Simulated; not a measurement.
PBE-D3(BJ) against PBE0-D3(BJ) for [SiFCl2]+, multiplicity 1. Each level is taken at its own relaxed geometries (where no basis is named, def2-TZVP; correlated levels with the program's default frozen cores; DFT functionals carry a dispersion term only where D3 is named).

The structure compared is the lowest at PBE0-D3(BJ) among those that both levels reach and that pass the checks made (modes over 15 cm⁻¹, clear bonding, no singlet with degenerate open orbitals and, where defined, T1 under 0.022 for singlets or 0.03 for open shells and <S²> within 0.1 of the pure value). Its geometry at PBE0-D3(BJ):

```xyz
4

Si    -0.0376     0.0000     0.0573
F     -0.8812     0.0000     1.3407
Cl    -0.9686     0.0000    -1.6376
Cl     1.8875     0.0000     0.2396
```
Charge +1, spin multiplicity 1.

| quantity | PBE-D3(BJ) | PBE0-D3(BJ) | MP2 | PBE-D3(BJ) − PBE0-D3(BJ) |
|---|---|---|---|---|
| mean Cl–Si bond (Å) | 1.951 | 1.934 | 1.936 | +0.017 |
| mean F–Si bond (Å) | 1.556 | 1.536 | 1.539 | +0.020 |
| highest mode (cm⁻¹) | 1017 | 1070 | 1075 | -54 |
| harmonic zero-point energy (kcal/mol) | 4.26 | 4.47 | 4.53 | -0.21 |

The ab initio and DFT runs are restricted. MP2 started from a stationary point reached with PBE0-D3(BJ)/def2-TZVP. Only some starts were tried; other isomers or loose complexes may lie lower. Modes are matched by rank, not by symmetry. 

PBE0-D3(BJ) is itself an approximate functional, so these are differences between two approximations. Differences are taken before rounding.
Bonds are judged by distance (1.2 times the sum of covalent radii, 1.32 for bridging hydrogen, 1.5 where pieces are held stiffly; atoms across a flat four-ring of two O, N, S or halogen bridges, and doubly bridged s-block atoms, are not joined).
